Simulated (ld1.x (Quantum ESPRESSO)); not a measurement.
**How hard is this magnesium (Mg) TM potential?**

magnesium (Mg), norm-conserving Troullier–Martins (Kleinman–Bylander form), made with ld1.x (Quantum ESPRESSO) 7.5 (BLYP, scalar-relativistic). Core [He], reference 2s2 2p6 3s1 3p1. Waves: 2s (bound): rc 1.00 bohr; 2p (bound): rc 1.05 bohr; 3d channel at 0.2 Ry: rc 1.10 bohr. Local part: the d channel. Core correction: none.

Occupied shells without a wave of their own: 3p, 3s. They enter only through the test configuration that unscreens the potential.

The pseudo-atom Hamiltonian at the reference potential is diagonalised in spherical Bessel functions j_l(qr) that vanish at 20 bohr, with q² up to the cutoff. All-electron valence levels (Ry): 2s -6.0017, 3s -0.4113, 2p -3.5718, 3p -0.1409.

Problem. How do the lowest levels (Ry) of each channel move with the cutoff, and are there ghosts?

Solution.

```csv
cutoff (Ry),s #1,s #2,s #3,p #1,p #2,p #3,d #1,d #2,f #1,Σ f·Δε (mRy)
8,-4.6659,-0.3043,-0.0131,-0.5961,-0.0240,0.0690,0.0287,0.1106,0.0859,20756.2
21,-5.8864,-0.4026,-0.0253,-1.2720,-0.0590,0.0438,0.0286,0.1103,0.0859,14126.2
50,-5.9927,-0.4165,-0.0269,-2.5939,-0.1084,0.0261,0.0286,0.1102,0.0859,5918.9
90,-6.0011,-0.4165,-0.0269,-3.4328,-0.1354,0.0198,0.0286,0.1101,0.0859,842.2
180,-6.0019,-0.4165,-0.0269,-3.5711,-0.1399,0.0189,0.0286,0.1101,0.0859,5.8
350,-6.0020,-0.4165,-0.0269,-3.5721,-0.1400,0.0189,0.0286,0.1101,0.0859,0.1
400,-6.0020,-0.4165,-0.0269,-3.5721,-0.1400,0.0189,0.0286,0.1101,0.0859,0.0
```

Result: no extra level below or beside the all-electron valence levels (s, p, d, f tested); 10 mRy is reached at 160 Ry and 1 mRy at 260 Ry.

Time and hardware: the calculation behind this took 4.1 s of wall time on one thread (processor not recorded).
